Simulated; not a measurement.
## Ligand exchange: C3H6O + B(CH3)2(NH2) → C3H7NO + BH(CH3)2

Gas-phase species: C3H6O (propylene oxide) `CC1CO1`, singlet; B(CH3)2(NH2), singlet; C3H7NO `NCC1CO1`, singlet; BH(CH3)2, singlet. The partners trade H for NH2: C–H and B–NH2 bonds give way to C–NH2 and B–H.

Shapes, held fixed at every level: PBE0-D4/def2-TZVP. Flexible molecules stand in one conformer, not always the lowest. Programs: an electronic-structure code. Electronic energies: no zero-point or thermal term.

Problem. Estimate ΔE of this reaction.

Solution. The highest level, CCSD(T)/CBS estimate, gives ΔE = +212.5 kJ/mol; the levels span +207.2 to +216.8. The column of differences is taken from that level and isn't an error. No measured value is set beside it here. The CBS estimate extrapolates MP2 from def2-TZVPP and def2-QZVPP and adds CCSD(T) − MP2 in the triple-zeta set, cores frozen.

| level | kind | ΔE (kJ/mol) | less CCSD(T)/CBS estimate |
| --- | --- | --- | --- |
| PBE-D4/def2-TZVPP | GGA | +210.9 | -1.6 |
| B3LYP-D4/def2-TZVPP | global hybrid | +212.8 | +0.3 |
| wB97M-V/def2-TZVPP | range-separated hybrid | +212.3 | -0.2 |
| wB97X-V/def2-TZVPP | range-separated hybrid | +207.2 | -5.3 |
| B2PLYP/def2-TZVPP | double hybrid | +213.8 | +1.3 |
| MP2/def2-TZVPP | perturbation theory | +216.8 | +4.3 |
| CCSD/def2-TZVPP | coupled cluster or CI | +211.2 | -1.3 |
| CCSD(T)/CBS estimate | coupled cluster or CI | +212.5 | 0.0 |

Timing: 31 timed runs behind this (inputs of 10 to 12 atoms) took 1 s to 3.2 min of wall time each (median 9 s), on 2 to 4 threads of AMD EPYC 9R45 (where recorded). Among them: PBE-D4/def2-TZVPP single point (4 runs), 1 to 4.4 s each on 2 to 4 threads; PBE0-D4/def2-TZVP vibrational analysis (3 runs), 88 s to 3.2 min each on 2 threads. This isn't a like-for-like benchmark. Some hosts were shared, so the times are rough. The program was a development build.
